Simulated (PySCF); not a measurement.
# Finite-field polarisability of Sc⁺ (scandium, charge +1)

[Ar] 3d1 4s1, high-spin 3D determinant. All numbers are calculated (PySCF 2.14, scalar relativity by spin-free X2C-1e, in aug-cc-pVTZ-DK). Frozen: [Ar]. Energy changes in a uniform field (μhartree):

```json
{"axis": "x", "F (au)": "0.0016", "HF": "-96.215", "MP2": "-94.521", "CCSD": "-95.335", "CCSD(T)": "-95.335"}
{"axis": "x", "F (au)": "0.0032", "HF": "-384.888", "MP2": "-378.141", "CCSD": "-381.429", "CCSD(T)": "-381.429"}
{"axis": "z", "F (au)": "0.0016", "HF": "-100.511", "MP2": "-96.554", "CCSD": "-95.114", "CCSD(T)": "-95.114"}
{"axis": "z", "F (au)": "0.0032", "HF": "-402.207", "MP2": "-386.457", "CCSD": "-380.791", "CCSD(T)": "-380.791"}
```

By symmetry the remaining axis equals x.

(1) Derive α along x at CCSD(T) from the two fields.

(2) And the mean polarisability at each level?

Answers

(1) With ΔE = −αF²/2 − γF⁴/24, α = −(16 ΔE(F) − ΔE(2F))/(6F²) = 74.47 bohr³.

(2) The components xx, yy, zz at CCSD(T) are 74.47, 74.47, 74.29, the third axis being equal by symmetry to one of the two computed. Means: HF 76.28, MP2 74.37, CCSD 74.41, CCSD(T) 74.41 bohr³.
